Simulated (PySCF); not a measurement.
Members of one series of related molecules.

All values: PBE0/pcSseg-1 (PySCF) at GFN2-xTB geometries, gas phase, one conformer each.

Question: Rank by HOMO–LUMO gap, lowest first.
A. `C(/C=N/N=C(C=C)C=C)C`
B. `CC/C=N/N=C(\C=C)CC`
C. `CC/C=N\N=C/C(C)(C)C`
D. `C=C/C(C)=N/N=C\CC`
E. `C(C)/C=N\N=C\C`

Answer: A (4.50 eV), B (5.25 eV), D (5.40 eV), C (6.37 eV), E (6.68 eV).

Question: Rank by the lowest IAO charge on any atom, highest value first.
A. `C/C=N/N=C\CC`
B. `C=C/C(CC)=N\N=C\CC`
C. `C=C/C(C)=N/N=C\CC`

Answer: B (-0.417 e), A (-0.433 e), C (-0.458 e).

Question: Rank by the highest IAO charge on any atom, highest value first.
A. `CC/C=N/N=C\C(F)(F)F`
B. `CC/C=N\N=C/C(C)C`
C. `C=C/C(=N\N=C\CC)C(F)(F)F`

Answer: C (+0.798 e), A (+0.779 e), B (+0.148 e).

All values together:

| SMILES | change | formula | μ (D) | HOMO (eV) | LUMO (eV) | lowest IAO charge (e) | highest IAO charge (e) | lowest Hirshfeld charge (e) | highest Hirshfeld charge (e) |
| --- | --- | --- | --- | --- | --- | --- | --- | --- | --- |
| C=C/C=N/N=C\CC | parent | C6H10N2 | 2.08 | -6.35 | -1.01 | -0.414 (C) | +0.161 (H) | -0.113 (C) | +0.050 (H) |
| CC/C=N\N=C/CC | vinyl replaced by C2H5 | C6H12N2 | 2.33 | -6.65 | -0.01 | -0.415 (C) | +0.150 (H) | -0.114 (C) | +0.046 (H) |
| CC/C=N\N=C/C(C)C | vinyl replaced by iPr | C7H14N2 | 2.31 | -6.58 | 0.06 | -0.416 (C) | +0.148 (H) | -0.116 (C) | +0.045 (H) |
| CC/C=N\N=C/C(C)(C)C | vinyl replaced by tBu | C8H16N2 | 1.99 | -6.53 | -0.16 | -0.417 (C) | +0.148 (H) | -0.123 (C) | +0.045 (H) |
| C=C/C(CC)=N\N=C\CC | H replaced by C2H5 | C8H14N2 | 1.63 | -6.38 | -1.13 | -0.417 (C) | +0.158 (H) | -0.119 (C) | +0.063 (C) |
| C=CC(C=C)=N/N=C/CC | H replaced by vinyl | C8H12N2 | 1.56 | -6.10 | -1.61 | -0.417 (C) | +0.161 (H) | -0.114 (C) | +0.050 (C/H) |
| C=C/C(=N\N=C\CC)C(F)(F)F | H replaced by CF3 | C7H9F3N2 | 4.21 | -6.94 | -1.70 | -0.418 (C) | +0.798 (C) | -0.112 (C) | +0.254 (C) |
| C=N/N=C\CC | vinyl replaced by H | C4H8N2 | 2.06 | -6.85 | -0.23 | -0.414 (C) | +0.161 (H) | -0.114 (C) | +0.052 (H) |
| C=C/C(C)=N/N=C\CC | H replaced by CH3 | C7H12N2 | 2.30 | -6.29 | -0.89 | -0.458 (C) | +0.162 (H) | -0.124 (C) | +0.063 (C) |
| C/C=N/N=C\CC | vinyl replaced by CH3 | C5H10N2 | 2.11 | -6.64 | 0.04 | -0.433 (C) | +0.162 (H) | -0.120 (C) | +0.049 (H) |
| CC/C=N/N=C\C(F)(F)F | vinyl replaced by CF3 | C5H7F3N2 | 2.20 | -7.41 | -1.13 | -0.418 (C) | +0.779 (C) | -0.113 (C) | +0.250 (C) |

Conformers: `[CH2:1]=[CH:2]/[CH:3]=[N:4]/[N:5]=[CH:6]\[CH2:7][CH3:8]` with C1–C2–C3–N4 -178°, C3–N4–N5–C6 -102°, N5–C6–C7–C8 130°; `[CH3:1][CH2:2]/[CH:3]=[N:4]\[N:5]=[CH:6]/[CH2:7][CH3:8]` with C1–C2–C3–N4 142°, C3–N4–N5–C6 -102°, N5–C6–C7–C8 143°; `[CH3:1][CH2:2]/[CH:3]=[N:4]\[N:5]=[CH:6]/[CH:7]([CH3:8])[CH3:9]` with C1–C2–C3–N4 133°, C3–N4–N5–C6 100°, N5–C6–C7–C8 -129°; `[CH3:1][CH2:2]/[CH:3]=[N:4]\[N:5]=[CH:6]/[C:7]([CH3:8])([CH3:9])[CH3:10]` with C1–C2–C3–N4 -130°, C3–N4–N5–C6 -109°; `[CH2:1]=[CH:2]/[C:3]([CH2:4][CH3:5])=[N:6]\[N:7]=[CH:8]\[CH2:9][CH3:10]` with C1–C2–C3–C4 1°, C2–C3–C4–C5 80°, C3–N6–N7–C8 -100°, N7–C8–C9–C10 118°; `[CH2:1]=[CH:2][C:3]([CH:4]=[CH2:5])=[N:6]/[N:7]=[CH:8]/[CH2:9][CH3:10]` with C1–C2–C3–C4 -168°, C2–C3–C4–C5 179°, C3–N6–N7–C8 108°, N7–C8–C9–C10 -120°; `[CH2:1]=[CH:2]/[C:3](=[N:4]\[N:5]=[CH:6]\[CH2:7][CH3:8])[C:9]([F:10])([F:11])[F:12]` with C1–C2–C3–N4 179°, C3–N4–N5–C6 -105°, N5–C6–C7–C8 119°; `[CH2:1]=[N:2]/[N:3]=[CH:4]\[CH2:5][CH3:6]` with C1–N2–N3–C4 -103°, N3–C4–C5–C6 128°; `[CH2:1]=[CH:2]/[C:3]([CH3:4])=[N:5]/[N:6]=[CH:7]\[CH2:8][CH3:9]` with C1–C2–C3–C4 3°, C3–N5–N6–C7 -102°, N6–C7–C8–C9 122°; `[CH3:1]/[CH:2]=[N:3]/[N:4]=[CH:5]\[CH2:6][CH3:7]` with C2–N3–N4–C5 99°, N4–C5–C6–C7 130°; `[CH3:1][CH2:2]/[CH:3]=[N:4]/[N:5]=[CH:6]\[C:7]([F:8])([F:9])[F:10]` with C1–C2–C3–N4 119°, C3–N4–N5–C6 103°.

Give the shifts from the parent, `C=C/C=N/N=C\CC`.

```
                  SMILES  change in μ (D)  change in HOMO (eV)  change in LUMO (eV)
           CC/C=N\N=C/CC            +0.25                -0.30                +1.00
        CC/C=N\N=C/C(C)C            +0.23                -0.23                +1.07
     CC/C=N\N=C/C(C)(C)C            -0.09                -0.18                +0.85
      C=C/C(CC)=N\N=C\CC            -0.45                -0.03                -0.12
      C=CC(C=C)=N/N=C/CC            -0.52                +0.25                -0.60
C=C/C(=N\N=C\CC)C(F)(F)F            +2.13                -0.59                -0.69
              C=N/N=C\CC            -0.02                -0.50                +0.78
       C=C/C(C)=N/N=C\CC            +0.22                +0.06                +0.12
            C/C=N/N=C\CC            +0.03                -0.29                +1.05
     CC/C=N/N=C\C(F)(F)F            +0.12                -1.06                -0.12
```

Time and hardware: 11 timed runs behind this (PBE0/pcSseg-1 NMR shielding; inputs of 14 to 26 atoms) needed 18 s to 3.1 min of wall time each (median 58 s), on one thread of various AMD EPYC and Arm Neoverse processors (where recorded). Some hosts were shared, so the times are rough.
